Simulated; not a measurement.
Reaction (formal loss of a carbene): `CN([SiH3])[SiH2]O` → `[CH2]` (triplet) + `O[SiH2]N[SiH3]`

Calculated with an electronic-structure code (gas phase, PBE0-D4/def2-TZVP geometries, no zero-point term in ΔE). CCSD(T)/CBS adds triple-zeta CCSD(T) − MP2 to the extrapolated MP2 energy (def2 sets, frozen cores). This one scheme is used for every species. Functionals use def2-TZVPP. B3LYP here is the variant with VWN-RPA as its local correlation; programs differ in this. Triplets are unrestricted, without spin–orbit coupling. One conformer a species, not always the lowest.

`CN([SiH3])[SiH2]O`:

```xyz
14

C     1.113   -1.051   -0.336
N    -0.063   -0.195   -0.203
Si   -0.578    0.616   -1.642
Si   -0.716    0.104    1.358
O    -0.016    1.327    2.212
H     1.222   -1.695    0.541
H     2.038   -0.475   -0.449
H     1.022   -1.708   -1.208
H    -0.888   -0.385   -2.701
H    -1.783    1.420   -1.322
H     0.488    1.508   -2.181
H    -2.123    0.528    1.201
H    -0.557   -1.165    2.120
H     0.841    1.170    2.609
```

`[CH2]` (triplet):

Z-matrix (Å, degrees):
```
C
H 1 1.079
H 1 1.079 2 134.9
```

`O[SiH2]N[SiH3]`:

Z-matrix (Å, degrees):
```
Si
N 1 1.720
O 1 1.645 2 114.4
H 1 1.488 2 105.6 3 -122.3
H 1 1.478 2 110.6 3 115.9
Si 2 1.729 1 127.5 3 -69.6
H 2 1.010 1 115.6 3 108.0
H 3 0.958 1 117.8 2 -59.6
H 6 1.484 2 106.8 1 -9.4
H 6 1.489 2 112.5 1 110.3
H 6 1.488 2 111.1 1 -129.3
```

| level | ΔE (eV) | difference from CCSD(T)/CBS |
| --- | --- | --- |
| PBE-D4 | 4.17 | 0.10 |
| r2SCAN-D4 | 3.83 | -0.24 |
| PBE0-D4 | 4.06 | -0.01 |
| B3LYP-D4 | 4.03 | -0.04 |
| ωB97X-V | 4.20 | 0.13 |
| ωB97M-V | 4.10 | 0.03 |
| B2PLYP | 3.96 | -0.11 |
| PBE | 4.08 | 0.01 |
| r2SCAN | 3.80 | -0.27 |
| PBE0 | 3.98 | -0.09 |
| B3LYP | 3.88 | -0.19 |
| HF/def2-TZVPP | 2.49 | -1.58 |
| MP2/def2-TZVPP | 4.09 | 0.02 |
| SCS-MP2/def2-TZVPP | 4.10 | 0.03 |
| CCSD/def2-TZVPP | 3.84 | -0.23 |
| CCSD(T)/def2-TZVPP | 3.97 | -0.10 |
| HF/def2-QZVPP | 2.50 | -1.57 |
| MP2/def2-QZVPP | 4.15 | 0.08 |
| SCS-MP2/def2-QZVPP | 4.17 | 0.10 |
| HF/CBS(def2) | 2.50 | -1.57 |
| MP2/CBS(def2) | 4.19 | 0.12 |
| CCSD/CBS(def2) | 3.94 | -0.13 |
| CCSD(T)/CBS | 4.07 | 0 |

Largest T1 diagnostic among the species: 0.011.

The D4 term adds +0.15 eV with B3LYP and +0.08 eV with PBE0; it sums over pairs of atoms, weighted by their polarisabilities, and B3LYP, whose exchange is more repulsive, gets the larger term. In def2-TZVPP, CCSD(T) changes the Hartree–Fock value by +1.48 eV (the triples alone add +0.13 eV) and MP2 changes it by +1.60 eV. From PBE to PBE0 (25 % exact exchange), in def2-TZVPP and without D4, ΔE moves by −0.10 eV.

CCSD(T)/CBS has its own doubt, a few kJ/mol and more with outer-core shells, so smaller differences from it don't rank the levels.

Wall times of runs on species here (3 to 14 atoms): B97M-V/def2-TZVPP single point, 1.1 s on 2 threads; PBE-D4/def2-TZVPP single point (3 runs), 0.5 to 7 s each on 2 to 4 threads, plus one NVIDIA H100 GPU for one of the runs; B3LYP-D4/def2-TZVPP single point (3 runs), 0.66 to 10 s each on 2 to 4 threads, plus one NVIDIA H100 GPU for one of the runs; CCSD(T)/def2-QZVPP single point, 5.5 s on 2 threads; CCSD(T)/def2-TZVPP single point (3 runs), 1 to 79 s each on 2 to 4 threads, plus one NVIDIA H100 GPU for one of the runs; PBE0-D4/def2-TZVP relaxation (3 runs), 2.4 s to 1.9 min each on 2 to 4 threads, plus one NVIDIA H100 GPU for one of the runs. They ran on AMD EPYC 7R13 or Arm Neoverse V2. The hosts and some GPUs were shared, and the program was a development build.
